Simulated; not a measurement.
Results of a calculation; reference values are marked as such.
Species: Am I. Configuration: [Rn] 5f7 7s2. Level of theory: Dirac Kohn-Sham, BLYP, spin-unpolarised, spherical densities, point nucleus; open shells fill j = l - 1/2 first (a radial shooting solver on a logarithmic mesh with Libxc functionals).

Spin-orbit splittings of the eigenvalues, e(l+1/2) - e(l-1/2), with zeta = 2 splitting/(2l+1) and mean radii in bohr:

shell  occ.  splitting (eV)  zeta (eV)  <r> j=l-1/2  <r> j=l+1/2
2p        6            4500       3000      0.04332      0.05398
3p        6            1046      697.2       0.1314       0.1505
3d       10           208.1      83.22       0.1295       0.1351
4p        6           277.1      184.7       0.3015       0.3388
4d       10           50.35      20.14       0.3342       0.3452
4f       14           13.48      3.852       0.3314       0.3367
5p        6           68.17      45.45       0.6494       0.7294
5d       10           10.12      4.050       0.8096       0.8377
5f        7           1.132     0.3234        1.358        1.433
6p        6           10.54      7.025        1.561        1.832
6d        0          0.3904     0.1562        3.569        3.994

Time and hardware: the run behind this took 0.26 s of wall time on one thread (processor not recorded).
